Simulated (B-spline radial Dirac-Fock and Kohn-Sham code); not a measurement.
# What relativity does to the binding energies of Db⁶⁴⁺

System: dubnium as Db⁶⁴⁺, [Kr] 4d5 (predicted ground configuration).

Both columns are ΔSCF binding energies of the configuration average from a B-spline atomic structure program: non-relativistic Hartree-Fock with a point nucleus, and Dirac-Fock with a finite nucleus and the Coulomb interaction alone, averaged over the two j levels with weights 2j+1.

| shell | Hartree-Fock (eV) | Dirac-Fock (eV) | shift (eV) | shift (%) |
| --- | --- | --- | --- | --- |
| 1s | 136687.7 | 165796.0 | +29108.34 | +21.30 |
| 2s | 27618.1 | 35931.4 | +8313.38 | +30.10 |
| 2p | 26923.5 | 29872.1 | +2948.59 | +10.95 |
| 3s | 9947.3 | 12236.0 | +2288.70 | +23.01 |
| 3p | 9612.6 | 10536.9 | +924.31 | +9.62 |
| 3d | 9003.3 | 9029.2 | +25.85 | +0.29 |
| 4s | 4863.0 | 5675.4 | +812.39 | +16.71 |
| 4p | 4696.7 | 5044.3 | +347.52 | +7.40 |
| 4d | 4421.0 | 4464.3 | +43.25 | +0.98 |

Relativity binds 1s, 2s, 2p, 3s, 3p, 3d, 4s, 4p, 4d more strongly, among those listed most of all 2s in relative terms.

Values without a named source are computed, but for edge energies of neutral atoms, which are taken from tables.
